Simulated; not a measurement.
Values are calculated unless marked as measured or tabulated.
All-electron atom: Es3+ in [Rn] 5f6.5 7s0.5 7p3 (fractional occupations, a model configuration).

Level of theory: scalar-relativistic Kohn-Sham, PBE, spin-unpolarised, spherical densities, finite nucleus; Fermi nuclear charge, rms radius 5.85 fm (estimated from 0.836 A^(1/3) + 0.57 fm) (a radial shooting solver on a logarithmic mesh with Libxc functionals).

Energy parts (eV):
| part | energy |
|---|---|
| total | -919457.77 |
| kinetic | 1117388.60 |
| electron-nucleus | -2354852.65 |
| Hartree | 332619.95 |
| exchange-correlation | -14613.68 |

Orbitals (lengths in bohr, moments of r in powers of bohr; <r^-3> diverges for s and p1/2; r(90%) holds 90 % of the orbital's charge):
| orbital | occ. | eigenvalue (eV) | <1/r> | <r> | r(90%) | <r^-3> |
|---|---|---|---|---|---|---|
| 1s | 2 | -139051.9 | 140.8 | 0.01220 | 0.0228 | - |
| 2s | 2 | -26814.15 | 33.25 | 0.05115 | 0.0802 | - |
| 2p | 6 | -21669.10 | 26.56 | 0.04873 | 0.0799 | 65320 |
| 3s | 2 | -6976.167 | 12.16 | 0.1322 | 0.195 | - |
| 3p | 6 | -5571.575 | 10.31 | 0.1382 | 0.207 | 16310 |
| 3d | 10 | -4486.469 | 9.473 | 0.1262 | 0.195 | 1685 |
| 4s | 2 | -1899.510 | 5.332 | 0.2841 | 0.406 | - |
| 4p | 6 | -1441.899 | 4.594 | 0.3092 | 0.446 | 4461 |
| 4d | 10 | -1028.567 | 4.145 | 0.3196 | 0.471 | 426.2 |
| 4f | 14 | -608.1103 | 3.807 | 0.3098 | 0.476 | 98.11 |
| 5s | 2 | -484.6144 | 2.467 | 0.5767 | 0.812 | - |
| 5p | 6 | -337.6210 | 2.106 | 0.6516 | 0.924 | 1154 |
| 5d | 10 | -195.5239 | 1.782 | 0.7472 | 1.08 | 93.97 |
| 5f | 6.5 | -63.2016 | 1.322 | 0.9824 | 1.50 | 13.32 |
| 6s | 2 | -112.6092 | 1.106 | 1.208 | 1.70 | - |
| 6p | 6 | -73.4455 | 0.8998 | 1.448 | 2.05 | 227.4 |
| 7s | 0.5 | -33.3285 | 0.4887 | 2.615 | 3.66 | - |
| 7p | 3 | -23.8368 | 0.3960 | 3.190 | 4.45 | 44.96 |

The highest occupied level is 7p at -23.837 eV. Summed over all electrons, <r^2> = 76.02 bohr^2, which gives a Langevin (diamagnetic) susceptibility term of -60.2 x 10^-6 cm^3/mol. The density falls to 0.001 e/bohr^3 at r = 4.80 bohr.

Timing: the calculation behind this needed 0.24 s of wall time on one thread (processor not recorded).
